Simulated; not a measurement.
Results of a calculation; reference values are marked as such.
Ge I, 32 electrons, occupied as [Ar] 3d9 4s2 4p2 5p1 (not the ground configuration). Code: a radial shooting solver on a logarithmic mesh with Libxc functionals. Model: Dirac Kohn-Sham, revPBE, spin-unpolarised, spherical densities, finite nucleus; open shells are shared between the two j in proportion to 2j + 1; Fermi nuclear charge, rms radius 4.0742 fm.

Normalised radial functions P(r) = r R(r) (large component), r in bohr:

```
   r/bohr * 4p1/2 (the largest magnitude, 0.714, reaches the edge; | marks zero)
 0.006293                             *
 0.007384                             *
 0.008597                             *
  0.01009                             *
  0.01174                             *
  0.01367                             |*
  0.01604                             |*
  0.01868                             |*
  0.02174                             |*
  0.02552                             | *
  0.02971                             | *
  0.03486                             |  *
  0.04058                             |  *
  0.04725                             |   *
  0.05544                             |    *
  0.06455                             |     *
  0.07574                             |     *
  0.08818                             |      *
   0.1027                             |      *
   0.1205                             |      *
   0.1402                             |     *
   0.1633                             |    *
   0.1916                             |  *
    0.223                             *
   0.2617                         *   |
   0.3047                      *      |
   0.3547                   *         |
   0.4163                  *          |
   0.4846                 *           |
   0.5642                   *         |
   0.6621                       *     |
   0.7708                            *|
   0.9045                             |    *
    1.053                             |           *
    1.226                             |                 *
    1.439                             |                      *
    1.675                             |                         *
    1.965                             |                          *
    2.288                             |                         *
    2.663                             |                      *
    3.126                             |                 *
    3.639                             |            *
    4.236                             |        *
    4.971                             |    *
    5.787                             |  *
    6.791                             |*
    7.906                             |*
    9.204                             *
     10.8                             *
    12.57                             *
    14.64                             *
    17.18                             *
       20                             *
    23.47                             *
    27.32                             *
```

4p1/2: eigenvalue -9.769 eV, 2 radial nodes at r = 0.222, 0.794 bohr, <r> = 2.34 bohr, 90 % of the charge inside 3.56 bohr.

Timing: the calculation behind this took 0.13 s of wall time on one thread of Arm Neoverse V2. The host was shared, so the time is rough.
